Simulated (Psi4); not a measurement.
Here is a job for Psi4.
```
memory 2 GB

molecule mol {
-1 2
Si    0.244709    0.271687    0.126767
Cl   -1.093359   -1.236584   -0.348201
Cl   -1.275155    1.967754    0.228182
Cl    2.145296   -0.970500   -0.077334
H     0.368781    0.264988    1.580263
}

set {
  basis aug-cc-pvdz
  reference uks
}

energy('pbe')
print_variables()
```

**Question.** What is the computed <S^2> (Psi4 1.11 with PBE/aug-cc-pVDZ)?

**Answer.** 0.752

**Question.** Predict the total energy from PBE/aug-cc-pVDZ.

**Answer.** -1670.172105 Ha

**Question.** Give the nuclear repulsion energy at the level PBE/aug-cc-pVDZ.

**Answer.** 313.7683 Eh

**Question.** Estimate the number of basis functions that PBE/aug-cc-pVDZ returns for this input.

**Answer.** 117

A gas-phase anion may not be bound at this level; its values then depend on the basis.

These values belong to the state on which the SCF converged, which isn't shown to be the lowest.
